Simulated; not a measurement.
## Nudged elastic band run: BCl₂H₄OP

input.yaml

```yaml
crystal:
  periodic: [false, false, false]
  atoms:
    - { symbol: B, position_ang: [0.077781, -0.482286, 0.074013] }
    - { symbol: O, position_ang: [-0.22698, -0.746314, 1.352952] }
    - { symbol: H, position_ang: [-1.150316, -0.568058, 1.579494] }
    - { symbol: Cl, position_ang: [1.725645, -0.761837, -0.47764] }
    - { symbol: Cl, position_ang: [-1.148198, 0.11264, -1.065765] }
    - { symbol: P, position_ang: [0.871693, 3.066884, 1.232828] }
    - { symbol: H, position_ang: [1.824516, 2.174218, 0.65471] }
    - { symbol: H, position_ang: [-0.083361, 2.843509, 0.193534] }
    - { symbol: H, position_ang: [0.31542, 2.049943, 2.069172] }
basis:
  gaussian: { orbitals: def2-SVP }
hamiltonian:
  xc: b3lyp
  dispersion: d4
neb:
  order_check: false
  images: 5
  f_tol: 0.03
  max_iterations: 60
  final_atoms:
    - { symbol: B, position_ang: [0.11887634, 0.71142952, 0.2839802] }
    - { symbol: O, position_ang: [-0.25799193, 0.04427722, 1.78840572] }
    - { symbol: H, position_ang: [0.09174218, -0.86736299, 1.75436012] }
    - { symbol: Cl, position_ang: [1.33952077, -0.52430198, -0.32618182] }
    - { symbol: Cl, position_ang: [-1.50596249, 0.63363478, -0.58373244] }
    - { symbol: P, position_ang: [0.68655881, 2.55228965, 0.66285736] }
    - { symbol: H, position_ang: [2.06293402, 2.26668033, 0.91870253] }
    - { symbol: H, position_ang: [0.90233023, 2.89020797, -0.70609119] }
    - { symbol: H, position_ang: [-1.23180792, -0.01815552, 1.82099752] }
  initial_path:
    images:
      - { positions_ang: [[0.077781, -0.482286, 0.074013], [-0.22698, -0.746314, 1.352952], [-1.150316, -0.568058, 1.579494], [1.725645, -0.761837, -0.47764], [-1.148198, 0.11264, -1.065765], [0.871693, 3.066884, 1.232828], [1.824516, 2.174218, 0.65471], [-0.083361, 2.843509, 0.193534], [0.31542, 2.049943, 2.069172]] }
      - { positions_ang: [[0.07488689, -0.32577615, 0.04744158], [-0.16033522, -0.49850304, 1.48584899], [-1.0807139, -0.48509654, 1.73332915], [1.7260913, -0.49202675, -0.6006743], [-1.26119182, 0.04724565, -1.05112764], [0.72072998, 2.72866013, 1.05514543], [1.69333921, 2.13208831, 1.00170687], [0.22188556, 2.84968883, -0.00128298], [0.27150801, 1.73241855, 1.9429109]] }
      - { positions_ang: [[0.07199278, -0.16926629, 0.02087016], [-0.09369044, -0.25069207, 1.61874599], [-1.0111118, -0.40213508, 1.88716431], [1.7265376, -0.22221651, -0.72370861], [-1.37418565, -0.01814869, -1.03649029], [0.56976696, 2.39043626, 0.87746287], [1.56216241, 2.08995861, 1.34870375], [0.52713212, 2.85586867, -0.19609997], [0.22759601, 1.4148941, 1.81664979]] }
      - { positions_ang: [[0.06909868, -0.01275644, -0.00570125], [-0.02704566, -0.00288111, 1.75164298], [-0.94150971, -0.31917362, 2.04099946], [1.7269839, 0.04759374, -0.84674291], [-1.48717947, -0.08354304, -1.02185293], [0.41880393, 2.05221239, 0.6997803], [1.43098562, 2.04782892, 1.69570062], [0.83237868, 2.8620485, -0.39091695], [0.18368402, 1.09736965, 1.69038869]] }
      - { positions_ang: [[0.08569123, 0.22863888, 0.09085923], [-0.10402775, 0.01283833, 1.76389722], [-0.59709241, -0.50190341, 1.94545302], [1.59782953, -0.14303817, -0.67322255], [-1.49344047, 0.15551623, -0.87581277], [0.50805556, 2.21890481, 0.68747265], [1.64163508, 2.12077939, 1.43670126], [0.85569586, 2.87143499, -0.49597503], [-0.28814663, 0.72552793, 1.73392496]] }
      - { positions_ang: [[0.10228378, 0.4700342, 0.18741972], [-0.18100984, 0.02855778, 1.77615147], [-0.25267512, -0.6846332, 1.84990657], [1.46867515, -0.33367007, -0.49970218], [-1.49970148, 0.39457551, -0.7297726], [0.59730718, 2.38559723, 0.67516501], [1.85228455, 2.19372986, 1.17770189], [0.87901305, 2.88082148, -0.60103311], [-0.75997728, 0.35368621, 1.77746124]] }
      - { positions_ang: [[0.11887634, 0.71142952, 0.2839802], [-0.25799193, 0.04427722, 1.78840572], [0.09174218, -0.86736299, 1.75436012], [1.33952077, -0.52430198, -0.32618182], [-1.50596249, 0.63363478, -0.58373244], [0.68655881, 2.55228965, 0.66285736], [2.06293402, 2.26668033, 0.91870253], [0.90233023, 2.89020797, -0.70609119], [-1.23180792, -0.01815552, 1.82099752]] }
```

Launched with:

```bash
$ dft run input.yaml --threads 2 --pin off --max-ram 3072MiB --backend cpu --events-out ev --progress --plain --runs-dir out
```

Output, in part (warnings, iteration lines, the closing report on the highest movable image, with atoms numbered from 0):

```
NEB end point (image 0): max|allowed force component| = 2.986e-2 eV/Å (the criterion of neb.relax_end_points is 1.000e-2)
NEB end point (image 6): max|allowed force component| = 2.225e-2 eV/Å (the criterion of neb.relax_end_points is 1.000e-2)
NEB iter   1: max|band force component| = 4.796e1 eV/Å  barrier→ = 10.1640 eV  barrier← = 9.0492 eV  Δτ_max = 0.2000 Å  (186 SCF iters)
NEB iter   2: max|band force component| = 7.719e0 eV/Å  barrier→ = 3.7290 eV  barrier← = 2.6142 eV  Δτ_max = 0.2000 Å  (169 SCF iters)
NEB iter   3: max|band force component| = 4.405e0 eV/Å  barrier→ = 2.7791 eV  barrier← = 1.6643 eV  Δτ_max = 0.1981 Å  (157 SCF iters)
NEB iter   4: max|band force component| = 1.626e0 eV/Å  barrier→ = 2.5117 eV  barrier← = 1.3969 eV  Δτ_max = 0.1980 Å  (150 SCF iters)
NEB iter   5: max|band force component| = 9.280e-1 eV/Å  barrier→ = 1.9471 eV  barrier← = 0.8323 eV  Δτ_max = 0.1971 Å  (145 SCF iters)
NEB iter   6: max|band force component| = 1.188e0 eV/Å  barrier→ = 1.6247 eV  barrier← = 0.5099 eV  Δτ_max = 0.0996 Å  (144 SCF iters)
NEB iter   7: max|band force component| = 9.333e-1 eV/Å  barrier→ = 1.5230 eV  barrier← = 0.4082 eV  Δτ_max = 0.1007 Å  (147 SCF iters)
NEB iter   8: max|band force component| = 1.985e0 eV/Å  barrier→ = 1.4985 eV  barrier← = 0.3837 eV  CI = image 2  Δτ_max = 0.2000 Å  (145 SCF iters)
NEB iter   9: max|band force component| = 1.567e0 eV/Å  barrier→ = 1.9344 eV  barrier← = 0.8196 eV  CI = image 2  Δτ_max = 0.1982 Å  (150 SCF iters)
NEB iter  10: max|band force component| = 1.607e0 eV/Å  barrier→ = 2.3686 eV  barrier← = 1.2538 eV  CI = image 2  Δτ_max = 0.1961 Å  (146 SCF iters)
NEB iter  11: max|band force component| = 9.443e-1 eV/Å  barrier→ = 2.3440 eV  barrier← = 1.2293 eV  CI = image 2  Δτ_max = 0.1411 Å  (148 SCF iters)
NEB iter  12: max|band force component| = 2.937e-1 eV/Å  barrier→ = 2.2839 eV  barrier← = 1.1691 eV  CI = image 2  Δτ_max = 0.0815 Å  (142 SCF iters)
NEB iter  13: max|band force component| = 1.922e-1 eV/Å  barrier→ = 2.2690 eV  barrier← = 1.1542 eV  CI = image 2  Δτ_max = 0.0817 Å  (149 SCF iters)
NEB iter  14: max|band force component| = 2.227e-1 eV/Å  barrier→ = 2.2713 eV  barrier← = 1.1565 eV  CI = image 2  Δτ_max = 0.0409 Å  (147 SCF iters)
NEB iter  15: max|band force component| = 1.053e-1 eV/Å  barrier→ = 2.2634 eV  barrier← = 1.1486 eV  CI = image 2  Δτ_max = 0.0251 Å  (137 SCF iters)
NEB iter  16: max|band force component| = 5.457e-2 eV/Å  barrier→ = 2.2613 eV  barrier← = 1.1465 eV  CI = image 2  Δτ_max = 0.0125 Å  (132 SCF iters)
NEB iter  17: max|band force component| = 3.684e-2 eV/Å  barrier→ = 2.2606 eV  barrier← = 1.1458 eV  CI = image 2  Δτ_max = 0.0212 Å  (124 SCF iters)
NEB iter  18: max|band force component| = 4.690e-2 eV/Å  barrier→ = 2.2604 eV  barrier← = 1.1456 eV  CI = image 2  Δτ_max = 0.0106 Å  (144 SCF iters)
NEB iter  19: max|band force component| = 2.694e-2 eV/Å  barrier→ = 2.2598 eV  barrier← = 1.1450 eV  CI = image 2  Δτ_max = 0.0000 Å  (247 SCF iters)
Total energy: -37112.73306597 eV, -1363.8677842604 hartree
Atom 0 at     0.237735     0.231115     0.256286 Å, force     0.014110    -0.018749    -0.019252 eV/Å
Atom 1 at    -0.202114    -0.267648     1.608833 Å, force     0.006207     0.006261    -0.022607 eV/Å
Atom 2 at    -1.129806    -0.555974     1.589195 Å, force    -0.000225    -0.002377     0.009085 eV/Å
Atom 3 at     1.761697    -0.519672    -0.319732 Å, force    -0.008002    -0.002094    -0.001706 eV/Å
Atom 4 at    -1.149164     0.300567    -0.911757 Å, force     0.003416     0.001922     0.005697 eV/Å
Atom 5 at     0.632439     2.372339     1.072772 Å, force    -0.000592     0.005470    -0.003278 eV/Å
Atom 6 at     1.994219     2.262941     0.718930 Å, force     0.000818    -0.001262     0.003828 eV/Å
Atom 7 at     0.069263     2.868157    -0.121545 Å, force     0.000134     0.000062    -0.002296 eV/Å
Atom 8 at    -0.008069     0.996874     1.720316 Å, force    -0.015865     0.010766     0.030530 eV/Å
Dipole moment:    -0.280023     0.145184     0.305952 e Å
```

The forces met the threshold. Neighbouring images differ by up to 2.1 eV, so the band resolves the path poorly. A vibrational analysis at the climbing image gives one clearly imaginary mode, 1274i cm⁻¹: a first-order saddle point. The orbitals stay closed-shell, which can raise the energy where a bond breaks towards radicals; this wasn't checked here.

Final band (atoms are numbered from 1 in the order of the input):

| image | path coordinate (Å) | energy (kcal/mol) | P6–H9 (Å) | B1–P6 (Å) | O2–H9 (Å) |
| --- | --- | --- | --- | --- | --- |
| 0 | 0.00 | 0.0 | 1.43 | 3.82 | 2.94 |
| 1 | 0.96 | 4.6 | 1.43 | 3.27 | 2.14 |
| 2 | 1.91 | 52.1 | 1.65 | 2.33 | 1.28 |
| 3 | 2.69 | 27.9 | 2.31 | 2.00 | 0.98 |
| 4 | 3.47 | 26.5 | 2.68 | 1.98 | 0.98 |
| 5 | 4.25 | 26.2 | 3.03 | 1.97 | 0.97 |
| 6 | 5.03 | 25.7 | 3.41 | 1.96 | 0.98 |

Run time: 2.4 min on 2 threads of Intel(R) Xeon(R) 6975P-C (Granite Rapids), with other jobs on the host, peak memory 0.25 GiB.
